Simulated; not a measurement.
CH3NSi2, SMILES `[C-]#[N+][Si][SiH3]` (charge 0, multiplicity 1).

Cartesian coordinates (Å):
```xyz
7

C      2.7406     0.8168     0.2061
N      1.9339    -0.0228     0.0197
Si     0.8982    -1.4061    -0.2811
Si    -1.0899    -0.0709    -0.0255
H     -1.0867     0.5316     1.3372
H     -1.0621     1.0192    -1.0408
H     -2.3340    -0.8677    -0.2020
```
Charge 0, multiplicity 1.

Problem. Give the natural occupations of the active orbitals, the CASSCF energy and the corrected energy for the program with frozen-core fic-MRCISD+Q@CASSCF(6e,6o)/cc-pVTZ // PBE0-D3(BJ)/def2-TZVP.

Solution. 
```yaml
natural_occupations: 1.98, 1.96, 1.95, 0.05, 0.04, 0.02
CASSCF energy: -672.0268 Ha
corrected_energy: -672.5200 Ha
weight_of_the_reference: 0.860
```
